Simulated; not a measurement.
Reactions of CH₇FOSi₂ (`O[SiH](F)C[SiH3]`).

Calculated with an electronic-structure code (gas phase, PBE0-D4/def2-TZVP geometries, no zero-point term in ΔE). CBS: MP2 limit from def2 TZ/QZ plus the TZ coupled-cluster correction, frozen cores. This one scheme is used for every species. Functionals use def2-TZVPP. For Br, Ge outer-core shells are correlated without core-valence functions, which leaves a few kJ/mol of doubt a bond. Scalar relativity is left out up to krypton. One conformer a species, not always the lowest.

```tsv
reaction	MP2/CBS(def2) (kJ/mol)	B2PLYP (kJ/mol)	ωB97X-V (kJ/mol)	HF/CBS(def2) (kJ/mol)	CCSD(T)/CBS(def2) (kJ/mol)
`O[SiH](F)C[SiH3]` + `C[CH2][AlH][OH]` → `C[CH2][AlH][O][SiH3]` + `C[SiH](O)F`	-109	-114	-108	-136	-108
`O[SiH](F)C[SiH3]` + `CC[SiH2]O` → `CC[SiH2]O[SiH3]` + `C[SiH](O)F`	-105	-109	-103	-128	-104
`O[SiH](F)C[SiH3]` + `COB(S)OC` → `COB(S)O[SiH3]` + `CC[SiH](O)F`	-130	-126	-120	-136	-125
`O[SiH](F)C[SiH3]` + `O[SiH](O)O` → `O[SiH](O)O[SiH](O)F` + `C[SiH3]`	-128	-133	-128	-151	-129
`O[SiH](F)C[SiH3]` + `OBCBr` → `OB[SiH](O)F` + `[SiH3]CCBr`	102	96	94	98	97
`O[SiH](F)C[SiH3]` + `[OH][GeH2][OH]` → `[OH][GeH2][O][SiH3]` + `C[SiH](O)F`	-104	-108	-102	-127	-103
`O[SiH](F)C[SiH3]` + `[OH][GeH3]` → `O[SiH](F)[O][GeH3]` + `C[SiH3]`	-130	-134	-129	-154	-130
`O[SiH](F)C[SiH3]` + `C=C([SiH3])NC` → `F[SiH]([SiH3])C[SiH3]` + `C=C(O)NC`	165	152	139	156	155
`O[SiH](F)C[SiH3]` + H₂ → `C[SiH](O)F` + SiH₄	-12	-27	-22	-45	-18
`O[SiH](F)C[SiH3]` + `CN[SiH2]O` → `CN([SiH2]O)[SiH](O)F` + `C[SiH3]`	-70	-67	-67	-69	-69
```

Largest T1 diagnostic: 0.013, for `OB[SiH](O)F`.

Wall-clock times of runs on species here (2 to 15 atoms): PBE0-D4/def2-TZVPP single point (26 runs), 0.05 to 14 s each on 2 to 4 threads, plus one NVIDIA H100 GPU for 6 of the runs; PBE0-D4/def2-TZVP vibrational analysis (17 runs), 0.15 s to 3.7 min each on 2 to 4 threads. They ran on various AMD EPYC, Arm Neoverse and Intel Xeon processors (where recorded). Some hosts and some GPUs were shared, so the times are rough. The program was a development build.
